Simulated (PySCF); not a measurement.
Mean polarisability (bohr³) of eight silicon and germanium compounds: PBE beside M06-2X, computed with PySCF for isolated molecules in the bases named; differences from unrounded values. The eight are the first of their class met in an unordered collection, after screening for sound electronic states; none was chosen by its value. Each molecule has one DFT geometry for both levels.

| molecule | basis | M06-2X | PBE | difference |
|---|---|---|---|---|
| BrGeH₅N₂, SMILES [GeH]([NH2])([Br])[NH2] | def2-TZVP | 63.6 | 67.5 | 4.0 |
| Si(H)(F)(Br)(Me) (CH₄BrFSi), SMILES [SiH](F)(Br)C | def2-TZVP | 54.4 | (withheld) | (withheld) |
| CH8O3Si2, SMILES C[Si](O)(O)[SiH2]O | def2-TZVP | 73.1 | 78.0 | 5.0 |
| C2H6GeSi, SMILES [GeH2]1[CH]=C[SiH2]1 | def2-TZVP | 80.7 | (withheld) | (withheld) |
| CH8GeOSi, SMILES O([SiH2][GeH3])C | def2-TZVP | 75.8 | 79.4 | 3.6 |
| CH7BO2Si, SMILES OB(O)C[SiH3] | def2-TZVP | 59.1 | 62.6 | 3.5 |
| CH7NOSi2, SMILES [SiH2]1NC[SiH2]O1 | def2-TZVP | 66.5 | 70.7 | 4.2 |
| Si(All)(F)2(H) (C₃H₆F₂Si), SMILES C=CC[SiH](F)F | def2-TZVP | 57.8 | (withheld) | (withheld) |

Task: Complete the blanks. (Estimate from the structure and the level; the computed values follow.)

Result: 
- Si(H)(F)(Br)(Me) (CH₄BrFSi), SMILES [SiH](F)(Br)C, PBE: 57.1
- Si(H)(F)(Br)(Me) (CH₄BrFSi), SMILES [SiH](F)(Br)C, difference: 2.6
- Si(All)(F)2(H) (C₃H₆F₂Si), SMILES C=CC[SiH](F)F, PBE: 61.1
- Si(All)(F)2(H) (C₃H₆F₂Si), SMILES C=CC[SiH](F)F, difference: 3.3
- C2H6GeSi, SMILES [GeH2]1[CH]=C[SiH2]1, PBE: 83.2
- C2H6GeSi, SMILES [GeH2]1[CH]=C[SiH2]1, difference: 2.5

PBE lies below M06-2X in 0 and above it in 8 of the eight; the mean signed difference is 3.6 and the largest 5.0 bohr³.
